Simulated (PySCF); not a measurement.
Isomers of C5H7NO. The calculation used PySCF 2.14.0, density-fitted response routines, TDDFT CAM-B3LYP/def2-SVPD, vertical, gas phase, core orbitals frozen in the response. Geometries: GFN2-xTB; one conformer of each isolated species. Triplets are in the Tamm–Dancoff approximation.

A. `C#CC(=O)N(C)C`
B. `C=CNC(=O)C=C`
C. `[H]/N=C\CC(=O)C=C`
D. `O=CN[C@H]1C=CC1`

Lowest singlet levels (six at most, fewer where fewer were computed) with oscillator strengths:

1. 5.78 eV (f 0.002); 6.49 eV (f 0.042); 6.91 eV (f 0.054); 7.10 eV (f 0.037); 7.28 eV (f 0.236); 7.41 eV (f 0.019); T1 4.35 eV
2. 3.75 eV (f 0.003); 4.97 eV (f 0.005); 5.96 eV (f 0.276); 6.09 eV (f 0.018); 7.01 eV (f 0.010); 7.16 eV (f 0.057); T1 3.28 eV
3. 4.97 eV (f 0.000); 5.98 eV (f 0.206); 6.02 eV (f 0.000); 6.27 eV (f 0.030); 6.76 eV (f 0.034); 6.89 eV (f 0.000); T1 4.35 eV
4. 4.77 eV (f 0.000); 5.23 eV (f 0.448); 6.16 eV (f 0.005); 6.39 eV (f 0.376); 6.96 eV (f 0.109); 7.01 eV (f 0.035); T1 3.69 eV

Problem. Match each spectrum to its molecule.

Solution. 1 = D, 2 = C, 3 = A, 4 = B.
- A: S1 at 4.97 eV, HOMO-1→LUMO (96%); Löwdin shares by element: HOMO nitrogen 43%, oxygen 24%, carbon 14% or more (atoms not listed hold the other 20%); LUMO carbon 63% or more, oxygen 16% (atoms not listed hold the other 20%); HOMO -8.62 and LUMO 0.20 eV; point group Cs, 3 of its 6 listed states under f = 0.0005.
- B: S1 at 4.77 eV, HOMO-1→LUMO (94%); Löwdin shares by element: HOMO carbon 51% or more, nitrogen 25%, oxygen 9% (atoms not listed hold the other 16%); LUMO carbon 60% or more, oxygen 11% (atoms not listed hold the other 29%); HOMO -8.08 and LUMO -0.43 eV; point group Cs, 1 of its 6 listed states under f = 0.0005.
- C: S1 at 3.75 eV, HOMO→LUMO (62%), HOMO-1→LUMO (31%); Löwdin shares by element: HOMO nitrogen 31%, oxygen 30%, carbon 19% or more (atoms not listed hold the other 20%); LUMO carbon 60% or more, oxygen 18% (atoms not listed hold the other 22%); HOMO -8.93 and LUMO -1.04 eV.
- D: S1 at 5.78 eV, HOMO-1→LUMO+3 (23%), HOMO-1→LUMO+2 (18%), HOMO-1→LUMO+4 (11%); Löwdin shares by element: HOMO carbon 29% or more, oxygen 22%, nitrogen 22% (atoms not listed hold the other 27%); LUMO carbon 57% or more, hydrogen 10% or more (atoms not listed hold the other 33%); HOMO -8.68 and LUMO 0.94 eV.

Run times: 4 timed runs behind this (TDDFT CAM-B3LYP/def2-SVPD; inputs of 14 atoms) needed 28 to 82 s of wall time each, on one thread of Arm Neoverse V1 or Intel Xeon at 2.5 GHz (where recorded). Some hosts were shared with other jobs, which can slow a run.
